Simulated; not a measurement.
The gradient vanishes at this geometry of BBr3 (point group D3h).

```xyz
4

B     -0.0001    -0.0001    -0.0001
Br    -1.4970    -1.1574    -0.1354
Br    -0.0213     1.6844    -0.8723
Br     1.5184    -0.5269     1.0078
```
Charge 0, spin multiplicity 1.

Task: A frequency calculation with PBE0/def2-TZVP, unrestricted as run follows. What does it show?

Result: Minimum. Harmonic wavenumbers (cm⁻¹): 151, 151, 283, 388, 837, 838. No other multiplicity that converged ends lower. At this point <S²> = 0.00.
